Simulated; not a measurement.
Cost and result for the atomization energy of C2H6BNOS, SMILES `CB(O)C(=N)S` (12 atoms, 11 bonds).

Cartesian coordinates in Å:
```
C -0.1110 1.2404 -0.7995
B -0.3285 -0.2125 -0.2569
O -1.2240 -1.0703 -0.8043
C 0.4514 -0.8562 0.9790
N 0.2401 -2.0338 1.4065
S 1.6870 0.0670 1.8455
H -0.7501 1.4918 -1.6499
H 0.9284 1.3861 -1.1126
H -0.2987 1.9801 -0.0138
H -1.7080 -0.7053 -1.5488
H -0.4855 -2.4742 0.8399
H 1.5991 1.1868 1.1150
```

Total charge 0; spin multiplicity 1. The structure was optimised at the PBE0-D4/def2-TZVP level. It is one conformer, not always the lowest. Program: an electronic-structure code. All runs use 4 threads of an AMD EPYC 7R43 on a shared host. Times are those of one run each, without the atoms' runs, and a repeat can differ threefold. Electronic energies, without spin–orbit coupling; frozen cores. CCSD(T)/CBS adds CCSD(T) − MP2 in def2-TZVPP to the MP2 limit, and its time is that of the two runs behind it. T1 = 0.014; the RHF reference is unstable towards UHF. HSE06 is the plane-wave form, built on full-range PBE exchange.

CCSD(T)/CBS is a level of theory with its own doubt, some kJ/mol a heavy atom from the limit and from the frozen cores, so smaller differences don't rank the functionals.

```csv
level,functions,wall time
LDA (SPW92)/def2-TZVPP,281,1.4 s
CAM-B3LYP-D4/def2-TZVPP,281,3.9 s
revPBE-D4/def2-TZVPP,281,4.6 s
BLYP-D4/def2-TZVPP,281,6 s
PBE-QIDH/def2-TZVPP,281,6.5 s
ωB97X-V/def2-TZVPP,281,7 s
CCSD(T)/def2-SVP,118,8 s
HSE06-D4/def2-TZVPP,281,9 s
PBE0-D4/def2-TZVPP,281,9.5 s
ωB97M-V/def2-TZVPP (with forces),281,10 s
MP2/def2-QZVPP,535,27 s
CCSD(T)/def2-TZVPP,281,3.4 min
CCSD(T)/CBS(def2),–,3.9 min
```

Question: What atomization energy does each give, and how far from CCSD(T)/CBS? (Best estimate.)

Answer: the program gave:
| level | atomization (kcal/mol) | difference from CCSD(T)/CBS | per bond |
| --- | --- | --- | --- |
| LDA (SPW92)/def2-TZVPP | 1319.5 | 186.9 | 17.0 |
| CAM-B3LYP-D4/def2-TZVPP | 1141.2 | 8.6 | 0.8 |
| revPBE-D4/def2-TZVPP | 1140.7 | 8.1 | 0.7 |
| BLYP-D4/def2-TZVPP | 1142.8 | 10.2 | 0.9 |
| PBE-QIDH/def2-TZVPP | 1128.1 | -4.5 | -0.4 |
| ωB97X-V/def2-TZVPP | 1138.1 | 5.5 | 0.5 |
| CCSD(T)/def2-SVP | 1071.3 | -61.3 | -5.6 |
| HSE06-D4/def2-TZVPP | 1144.3 | 11.7 | 1.1 |
| PBE0-D4/def2-TZVPP | 1143.3 | 10.7 | 1.0 |
| ωB97M-V/def2-TZVPP (with forces) | 1142.4 | 9.8 | 0.9 |
| MP2/def2-QZVPP | 1145.2 | 12.6 | 1.1 |
| CCSD(T)/def2-TZVPP | 1100.8 | -31.8 | -2.9 |
| CCSD(T)/CBS(def2) | 1132.6 | 0.0 | 0.0 |

In def2-TZVPP, CCSD(T) changes the Hartree–Fock value by +300.2 kcal/mol (the triples alone add +21.2 kcal/mol) and MP2 changes it by +325.8 kcal/mol; breaking electron pairs costs correlation energy, which Hartree–Fock lacks. At CCSD(T), def2-SVP lies −61.3 kcal/mol from the extrapolated value and def2-TZVPP −31.8 kcal/mol: correlation converges slowly with the basis, and small sets miss more of it in the bonded molecule than in its fragments. The D4 term adds +10.4 kcal/mol with B3LYP and +5.5 kcal/mol with PBE0; it sums over pairs of atoms, weighted by their polarisabilities, and B3LYP, whose exchange is more repulsive, gets the larger term.

B3LYP here is the variant with VWN-RPA as its local correlation; programs differ in this.
